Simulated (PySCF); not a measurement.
## Electron correlation in Pd (palladium, neutral)

[Kr] 4d10, closed-shell 1S. Calculation: PySCF 2.14, in aug-cc-pwCVTZ-PP with ECP28MDF; a scalar-relativistic core potential. Frozen: 4s2 4p6; 10 electrons correlated.

```tsv
level	correlation energy (mhartree)
CCSD	-362.82
(T)	-20.57
CCSD(T)	-383.39
```

Diagnostics: T1 = 0.0057, D1 = 0.0081, largest double amplitude 0.017.

Cost of the coupled-cluster step: 20 s of wall time on 2 threads of Intel(R) Xeon(R) Platinum 8375C CPU @ 2.90GHz (shared host), for 10 correlated electrons.
